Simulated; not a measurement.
C10H14F2MnO4⁺, that is cis-MnF2(acac)2 with one electron fewer. The state is a triplet with charge 1. Geometry PBE-D4/def2-SVP, that of the neutral quartet; atoms count from 1.

Cartesian coordinates in Å:
```
Mn 0.412 0.795 -0.286
F 0.194 1.778 -1.728
F 1.659 1.799 0.442
O -1.003 -0.372 -0.940
C -0.956 -1.009 -2.050
C -2.281 -1.536 -2.539
C 0.227 -1.250 -2.782
C 1.506 -0.917 -2.293
C 2.748 -1.357 -3.024
O 1.730 -0.259 -1.213
H -2.178 -2.203 -3.414
H -2.794 -2.070 -1.715
H -2.926 -0.674 -2.811
H 0.158 -1.821 -3.716
H 2.523 -2.008 -3.888
H 3.423 -1.885 -2.321
H 3.295 -0.457 -3.373
O -0.935 1.794 0.661
C -0.998 1.899 1.939
C -1.897 3.005 2.431
C -0.327 1.059 2.850
C 0.387 -0.089 2.445
C 0.948 -1.044 3.468
O 0.593 -0.420 1.225
H -2.010 3.002 3.530
H -1.477 3.978 2.105
H -2.892 2.911 1.951
H -0.460 1.242 3.924
H 0.609 -0.817 4.494
H 2.056 -0.992 3.430
H 0.668 -2.082 3.198
```

Single mean-field runs in def2-TZVP are fitted with def2-universal-jkfit. The charge 1 triplet is spin-contaminated (final ⟨S²⟩ up to 3.06, 2.00 for a pure state).

Q: Estimate the Mulliken populations of the heavy atoms from the PBE0/def2-TZVP orbitals of the program.

A: 
| atom | charge (e) | spin (α − β) | d electrons |
| --- | --- | --- | --- |
| Mn1 | 0.58 | 3.10 | 5.08 |
| F2 | -0.34 | 0.04 | – |
| F3 | -0.34 | 0.04 | – |
| O4 | -0.24 | -0.15 | – |
| C5 | 0.39 | 0.05 | – |
| C6 | -0.39 | 0.00 | – |
| C7 | -0.30 | -0.36 | – |
| C8 | 0.41 | 0.04 | – |
| C9 | -0.38 | -0.01 | – |
| O10 | -0.21 | -0.16 | – |
| O18 | -0.21 | -0.16 | – |
| C19 | 0.41 | 0.04 | – |
| C20 | -0.38 | -0.01 | – |
| C21 | -0.30 | -0.37 | – |
| C22 | 0.39 | 0.05 | – |
| C23 | -0.39 | 0.00 | – |
| O24 | -0.24 | -0.15 | – |
Mulliken values depend strongly on the basis.

Q: Where does the spin sit?

A: Summed by element: Mn 3.10, F 0.09, O -0.63, C -0.58, H 0.03, of 2 unpaired in all. Largest on single atoms: Mn1 3.10, C21 -0.37, C7 -0.36.

Q: And the Mayer bond orders between heavy atoms (over 0.3)?

A: Mn1–F2 1.03 (1.76 Å); Mn1–F3 1.03 (1.76 Å); Mn1–O4 0.62 (1.95 Å); Mn1–O10 0.68 (1.93 Å); Mn1–O18 0.68 (1.93 Å); Mn1–O24 0.62 (1.95 Å); O4–C5 1.43 (1.28 Å); C5–C6 0.99 (1.51 Å); C5–C7 1.27 (1.41 Å); C7–C8 1.27 (1.41 Å); C8–C9 0.99 (1.51 Å); C8–O10 1.39 (1.28 Å); O18–C19 1.39 (1.28 Å); C19–C20 0.99 (1.51 Å); C19–C21 1.27 (1.41 Å); C21–C22 1.26 (1.41 Å); C22–C23 0.99 (1.51 Å); C22–O24 1.43 (1.28 Å).
